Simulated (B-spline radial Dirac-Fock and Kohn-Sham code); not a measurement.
## How the levels of neptunium move as electrons are removed

These are calculated numbers from an atomic code on a B-spline grid; the model is ΔSCF Dirac-Fock with Breit, self-energy and vacuum polarisation, finite nucleus, configuration average. Each ion is free and in its tabulated ground configuration. Electron correlation is not included.

Reference: Np⁵²⁺, [Kr] 4d5, with L1 25167.0 eV, M1 8394.9 eV, M3 7070.9 eV, M4 6505.4 eV, N3 3352.3 eV. Shifts from it, in eV (a dash: the subshell is empty, belongs to an open shell averaged over j, or its hole state is left out as unreliable):

```tsv
ion	configuration	L1	M1	M3	M4	N3
Np⁵³⁺	[Kr] 4d4	+105.1	+94.3	+93.2	+95.3	+72.1
Np⁵⁴⁺	[Kr] 4d3	+211.3	+189.4	+187.2	+191.5	+144.7
Np⁵⁵⁺	[Kr] 4d2	+318.7	+285.4	+282.1	+288.7	+217.9
Np⁵⁶⁺	[Kr] 4d1	+427.2	+382.3	+377.8	+386.7	+291.6
Np⁵⁷⁺	[Ar] 3d10 4s2 4p6	+536.8	+480.0	+474.4	+485.6	+365.9
```
